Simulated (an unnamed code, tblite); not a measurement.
Cost and result up the ladder for Ge₂₄H₃₂, a nanocrystal cut from cubic germanium (56 atoms). Charge 0, multiplicity 1. Geometry: r2SCAN-D4/def2-SVP.

```xyz
56

Ge    3.2563   -1.1375   -3.2639
Ge    3.7160    0.6073    3.2221
Ge    0.2058    3.4103    2.5677
Ge    0.1161    1.2017   -3.9754
Ge   -1.3850    3.4218   -1.0666
Ge    1.7658    1.1202   -0.3411
Ge    1.3287   -2.8280   -0.2177
Ge   -0.1941   -0.5591    2.6847
Ge   -1.8255   -0.5206   -0.9420
Ge   -0.2864   -2.7560   -3.8565
Ge   -3.3404    1.7916    1.9747
Ge   -3.6159   -2.7393    1.9954
Ge    3.8914    0.8315    0.8104
Ge    2.2037    0.9919   -2.7388
Ge    1.7874   -2.9595   -2.6022
Ge    0.6968    3.2445    0.1910
Ge    1.8949   -0.8478    3.9066
Ge   -1.2543    1.5727    3.2063
Ge   -0.9420    3.3266   -3.4550
Ge   -1.3520   -0.6324   -3.3338
Ge   -2.8789    1.6107   -0.4068
Ge    0.2685   -0.6963    0.2953
Ge   -1.6022   -2.4436    3.3221
Ge   -3.2349   -2.4251   -0.3822
H     3.5127   -1.2212   -4.7834
H     4.6166   -1.2582   -2.5500
H     5.0379    0.0198    3.7597
H     3.5347    1.9977    3.8574
H    -0.4974    4.7547    2.8536
H     1.5063    3.3721    3.3958
H     0.4125    1.1080   -5.4914
H    -2.0604    4.7693   -0.7107
H     2.6378   -2.9580    0.5879
H     0.3996   -3.9813    0.2139
H     0.0282   -2.8132   -5.3663
H    -1.2300   -3.9293   -3.5278
H    -3.9751    3.1675    2.2704
H    -4.3403    0.7050    2.4195
H    -4.7020   -1.7605    2.4772
H    -4.1456   -4.1705    2.2250
H     4.8238    2.0090    0.4560
H     4.5448   -0.4518    0.2550
H     3.1472    2.1557   -3.1296
H     2.4611   -4.3113   -2.9372
H     1.6428    4.3936   -0.2361
H     1.6311   -0.6645    5.4164
H     2.3468   -2.3089    3.6964
H    -1.5334    1.6268    4.7278
H    -0.0197    4.4939   -3.8622
H    -2.2636    3.4684   -4.2374
H    -2.6883   -0.5103   -4.1062
H    -4.1965    1.7260   -1.2120
H    -0.7459   -3.7202    3.1807
H    -1.9837   -2.3128    4.8120
H    -2.5382   -3.6894   -0.9286
H    -4.5837   -2.2918   -1.1201
```

The unnamed code on 11 threads of AMD EPYC 7R13 on a shared host and a whole NVIDIA H100 80GB HBM3; xTB runs through tblite. Times are rough, summed over both states, and most runs start from the orbitals of an earlier one. PBE0-D4/def2-SVP serves as the yardstick here, not as an exact answer. The other state is a triplet.

The xTB rows come from tblite. Single mean-field runs in def2-SVP are fitted with def2-universal-jkfit. HOMO above LUMO, or a gap near zero within one spin, warns that the state may not be the lowest or that an electron is smeared out.

xTB has no spin-polarisation term.

```csv
level,functions,wall time,vertical triplet (eV),difference from PBE0-D4/def2-SVP (eV),remarks
GFN1-xTB,280,–,2.98,-1.53,–
GFN2-xTB,248,–,3.78,-0.74,–
PBE-D4/def2-SVP (with forces),928,24 s,3.92,-0.60,gap within one spin near zero (triplet)
PBE0-D4/def2-SVP,928,73 s,4.52,0.00,–
```
